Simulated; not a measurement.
The gradient vanishes at this geometry of C4H12Si (point group C3v), reached from a start meant as Si(Me)4 but with the positions of Si and one C exchanged.

```xyz
17

C     -0.3215    -1.0731    -1.1098
Si     0.0006     1.6851    -0.6317
C      0.0000    -0.0979     0.0367
C     -1.0657    -0.2294     1.1393
C      1.3867    -0.4258     0.6184
H     -1.3046    -0.8783    -1.5460
H     -0.3250    -2.1047    -0.7401
H      0.4180    -1.0154    -1.9125
H      0.3067     2.6491     0.4566
H     -1.3279     2.0278    -1.2020
H      1.0232     1.8412    -1.6981
H     -2.0686    -0.0107     0.7639
H     -1.0786    -1.2515     1.5342
H     -0.8684     0.4432     1.9780
H      1.4018    -1.4500     1.0078
H      2.1728    -0.3512    -0.1373
H      1.6505     0.2418     1.4426
```
Charge 0, spin multiplicity 1.

Question: Is this stationary point a minimum or a saddle point for B3LYP (VWN5)/def2-TZVP, restricted? Give the evidence from the Hessian.

Answer: Minimum, but of the isomer tert-butylsilane (SMILES CC(C)(C)[SiH3]), not of Si(Me)4. Harmonic wavenumbers (cm⁻¹): 146, 218, 218, 228, 270, 271, 335, 367, 367, 589, 643, 643 (the lowest ones). Another start of this set ends 1.49 eV lower at this level (the intended structure, SMILES C[Si](C)(C)C; Td).
